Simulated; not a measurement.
`NC(N)O` + `[SiH3]S` → `NC(O)S[SiH3]` + NH₃  (substitution at a C–N bond)

Gas-phase electronic energies from the program, PBE0-D4/def2-TZVP geometries. CCSD(T)/CBS adds triple-zeta CCSD(T) − MP2 to the extrapolated MP2 energy (def2 sets, frozen cores). This one scheme is used for every species. Functionals use def2-TZVPP. Each species was taken in one conformer, which may not be the lowest.

| level | ΔE (kcal/mol) |
| --- | --- |
| B2PLYP | 0.3 |
| r2SCAN | -0.7 |
| MP2/def2-TZVPP | -1.2 |
| HF/def2-QZVPP | 4.0 |

Q: What does CCSD(T)/CBS give? (Best estimate.)

A: Computed: -0.9 kcal/mol. The listed levels differ from it by 1.2, 0.2, -0.3, 4.9 kcal/mol.

Largest T1 diagnostic among the species: 0.012.

The D4 term adds −2.2 kcal/mol with B3LYP and −1.2 kcal/mol with PBE0; it sums over pairs of atoms, weighted by their polarisabilities, and B3LYP, whose exchange is more repulsive, gets the larger term. In def2-TZVPP, CCSD(T) changes the Hartree–Fock value by −4.0 kcal/mol (the triples alone add −1.0 kcal/mol) and MP2 changes it by −5.2 kcal/mol.

B3LYP here is the variant with VWN-RPA as its local correlation; programs differ in this.

CCSD(T)/CBS has its own doubt, a few kJ/mol and more with outer-core shells, so smaller differences from it don't rank the levels.

Wall-clock times of runs on species here (4 to 12 atoms): PBE0-D4/def2-TZVPP single point (4 runs), 0.46 to 2.5 s each; CCSD(T)/def2-TZVPP single point (4 runs), 1.6 s to 1.9 min each. They ran on 2 to 4 threads of various AMD EPYC and Intel Xeon processors (where recorded). Some hosts were shared, so the times are rough. The program was a development build.
